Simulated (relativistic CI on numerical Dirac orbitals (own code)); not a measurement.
Computed by Dirac-Coulomb-Breit CI, separate exchange-only KLI orbitals for each configuration, a model potential for QED, unscaled Slater integrals (own radial code, finite nucleus).

Configurations in the expansion (outside the closed core [Ne]): 3s²3p⁶3d⁶, 3s²3p⁵3d⁷, 3s²3p⁴3d⁸, 3s3p⁶3d⁷, 3p⁶3d⁸, 3s3p⁵3d⁸, 3s²3p⁶3d⁵4s, 3s²3p⁶3d⁵4p, 3s²3p⁴3d⁷4s, 3s²3p⁶3d⁵4d, 3s²3p⁵3d⁶4s, 3s²3p⁶3d⁵4f, 3s²3p⁴3d⁷4p, 3s²3p⁶3d⁴4s², 3s²3p⁵3d⁶4p, 3s²3p⁴3d⁷4d, 3s²3p⁶3d⁴4s4p, 3s3p⁵3d⁷4s, 3s²3p⁶3d⁵5s, 3s²3p⁵3d⁵4s², 3s3p⁶3d⁶4s, 3s²3p⁶3d⁵5p, 3s²3p⁶3d⁵5f, 3p⁶3d⁷4s, 3s3p⁶3d⁶4p, 3p⁶3d⁷4p, 3s3p⁶3d⁵4s², 3s²3p⁶3d⁵6s, 3p⁶3d⁶4s². Levels of other configurations are missing.

At this charge energies of transitions that change n are usually good to better than 1 %, and those within a shell (Δn = 0) to a few per cent.

Outline of the computed level scheme of Bh LXXXIV. Lowest level of each configuration: 3s²3p⁶3d⁶ ³F4 at 0.00 eV; 3s²3p⁵3d⁷ ⁵G°6 at 921.23 eV.

Some strong electric-dipole decays among the lowest 45 levels: 3s²3p⁵3d⁷ ³D°3 → 3s²3p⁶3d⁶ ³F4 (1.0e+13 s⁻¹); 3s²3p⁵3d⁷ ³F°4 → 3s²3p⁶3d⁶ ³F4 (8.3e+12 s⁻¹); 3s²3p⁵3d⁷ ³P°1 → 3s²3p⁶3d⁶ ³P2 (6.9e+12 s⁻¹); 3s²3p⁵3d⁷ ³P°2 → 3s²3p⁶3d⁶ ³P2 (4.5e+12 s⁻¹); 3s²3p⁵3d⁷ ³P°1 → 3s²3p⁶3d⁶ ³P0 (4.4e+12 s⁻¹); 3s²3p⁵3d⁷ ¹P°1 → 3s²3p⁶3d⁶ ³P2 (3.7e+12 s⁻¹); 3s²3p⁵3d⁷ ³D°3 → 3s²3p⁶3d⁶ ³P2 (2.7e+12 s⁻¹); 3s²3p⁵3d⁷ ³G°5 → 3s²3p⁶3d⁶ ³F4 (1.5e+12 s⁻¹).

LS names give the leading component of a level, which can be under half, so a name can repeat, a term be missing and a line seem to break the LS rules.

Cost: the run behind this took 22 s on one thread (processor not recorded).
